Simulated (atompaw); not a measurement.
# Logarithmic derivatives: Se, PAW (atompaw)

atompaw 4.2.0.5 input, output lines left out:

```
Se 34
GGA-PBESOL scalarrelativistic loggrid 1500 logderivrange -3 5 201
4 4 3 0 0 0
4 0 1.5
4 1 4.5
0 0 0
c
c
c
v
c
c
v
c
2
2.05 1.55 1.80 1.80
y
3.75
n
y
0.95
n
y
0.3
n
custom rrkj gramschmidtortho sinc
bessel
2.05
1.30
2.05
2.05
2.05
```

The phase is arctan(r·u′/u) with u = r·R(r), unwrapped; energies in Ry, scanned from -3 to 5 Ry. A pole is an energy at which the radial function vanishes at the test radius. The pseudo phase is shifted by a multiple of π to meet the all-electron one at the reference energy, and phase errors are pseudo minus all-electron; the curves can meet again beyond the range given. Levels narrower than the energy grid can be missing from the lists of poles.

```
channel  radius (bohr)  reference energy (Ry)  poles, all-electron  poles, pseudo  unbroken range about the reference energy with phases within 0.05 rad  phase error 1 Ry above the reference energy (rad)
      s           2.05                  -1.30                 0.55           0.54                                                        the whole range                                             -0.001
      p           2.05                  -0.50                 2.11           2.11                                                        the whole range                                             -0.000
      d           2.05                   0.30                 4.78           4.59                                                        the whole range                                             -0.017
```

Phases in the d channel:

```csv
E (Ry),all-electron,pseudo
-3.00,1.316,1.302
-2.76,1.303,1.292
-2.52,1.290,1.281
-2.28,1.276,1.269
-2.04,1.261,1.255
-1.80,1.245,1.239
-1.56,1.226,1.221
-1.32,1.204,1.200
-1.08,1.178,1.175
-0.84,1.148,1.145
-0.60,1.111,1.109
-0.36,1.066,1.065
-0.12,1.008,1.007
0.12,0.933,0.932
0.36,0.831,0.831
0.60,0.689,0.689
0.84,0.488,0.485
1.08,0.210,0.200
1.32,-0.136,-0.154
1.56,-0.483,-0.507
1.80,-0.764,-0.789
2.04,-0.967,-0.991
2.28,-1.111,-1.133
2.52,-1.214,-1.234
2.76,-1.291,-1.310
3.00,-1.351,-1.368
3.24,-1.398,-1.414
3.48,-1.436,-1.452
3.72,-1.469,-1.485
3.96,-1.497,-1.512
4.20,-1.521,-1.536
4.44,-1.543,-1.558
4.68,-1.563,-1.578
4.92,-1.581,-1.597
```

The atompaw run behind this took 7.1 s (wall time) on one thread (processor not recorded).
